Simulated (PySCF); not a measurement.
**Electron correlation in U⁸³⁺ (uranium, charge +83)**

[He] 2s2 2p5, 2P determinant. Computed with PySCF 2.14 in an uncontracted even-tempered set (17 s from 70 bohr⁻², ratio 2.2; 10 p from 91 bohr⁻², ratio 2.2; 5 d from 350 bohr⁻², ratio 2.4; 5 f from 520 bohr⁻², ratio 2.4; 4 g from 780 bohr⁻², ratio 2.4), with the non-relativistic Hamiltonian (point nucleus). Frozen: nothing; 9 electrons correlated; the 11 highest virtual orbitals of each spin left out.

MP2 pair energies summed by pair of shells (mhartree):

```csv
pair,energy,share (%)
2p-2p,-151.33,45.3
2s-2p,-84.93,25.4
1s-2p,-40.28,12.0
1s-1s,-35.80,10.7
2s-2s,-12.82,3.8
1s-2s,-9.27,2.8
```

Total MP2 correlation energy: -334.43 mhartree.

At this charge a non-relativistic calculation is a model, useful for the Z dependence of the correlation energy.
